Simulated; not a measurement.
Reactions of `[CH3][Sn]([F])([F])[SH]`.

Isolated molecules relaxed with PBE0-D4/def2-TZVP; ΔE leaves out vibrations. CCSD(T)/CBS is the MP2 limit (def2-TZVPP, def2-QZVPP) plus CCSD(T) − MP2 in def2-TZVPP, frozen cores. This one scheme is used for every species. Functionals use def2-TZVPP. Elements past krypton have def2 core potentials. For Br, Ge, Sn outer-core shells are correlated without core-valence functions, which leaves a few kJ/mol of doubt a bond. Scalar relativity is left out up to krypton. Each species was taken in one conformer, which may not be the lowest.

```json
{"reaction": "`[CH3][Sn]([F])([F])[SH]` + H₂ → `[CH3][SnH]([F])[SH]` + H–F", "CCSD(T)/CBS(def2) (eV)": "0.47"}
{"reaction": "`[CH3][Sn]([F])([F])[SH]` + `[NH2][Ge][Br]` → `[CH3][Sn]([F])([F])[Br]` + `[NH2][Ge][SH]`", "CCSD(T)/CBS(def2) (eV)": "?"}
{"reaction": "`[CH3][Sn]([F])([F])[SH]` + HCl → `[CH3][Sn]([F])([F])[Cl]` + H₂S", "CCSD(T)/CBS(def2) (eV)": "-0.25"}
{"reaction": "`[CH3][Sn]([F])([F])[SH]` → `[F][Sn][F]` + CH₃SH", "CCSD(T)/CBS(def2) (eV)": "0.74"}
{"reaction": "`[CH3][Sn]([F])([F])[SH]` + CH₄ → `[CH3][Sn]([CH3])([F])[F]` + H₂S", "CCSD(T)/CBS(def2) (eV)": "0.74"}
```

Q: Fill in the missing values. (An estimate is asked.)

A: The calculation gave: `[CH3][Sn]([F])([F])[SH]` + `[NH2][Ge][Br]` → `[CH3][Sn]([F])([F])[Br]` + `[NH2][Ge][SH]`: 0.00 eV.

Largest T1 diagnostic: 0.017, for `[F][Sn][F]`.

Wall-clock times of runs on species here (2 to 11 atoms): PBE0-D4/def2-TZVPP single point (14 runs), 0.05 to 4.1 s each on 2 to 4 threads; MP2/def2-QZVPP single point (7 runs), 2.4 to 22 s each on 2 to 4 threads, plus one NVIDIA H100 GPU for one of the runs. They ran on various AMD EPYC, Arm Neoverse and Intel Xeon processors (where recorded). Some hosts and some GPUs were shared, so the times are rough. The program was a development build.
